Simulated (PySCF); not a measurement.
Electron correlation in Cu²⁺ (copper, charge +2)

[Ar] 3d8 4s1, high-spin 4F determinant (an excited configuration). All numbers are calculated (PySCF 2.14, scalar relativity by spin-free X2C-1e, in dyall-v2z (15s11p6d2f, 92 functions)). Frozen: [Ar]; 9 electrons correlated; the 25 highest virtual orbitals of each spin left out.

```csv
level,correlation energy (mhartree)
CCSD,-226.32
(T),-3.28
CCSD(T),-229.60
```

Diagnostics: T1 = 0.0064, D1 = 0.0128, largest double amplitude 0.015.

Task: Is a single reference adequate?

Result: Yes: T1 lies below 0.03 and no double amplitude reaches 0.07.
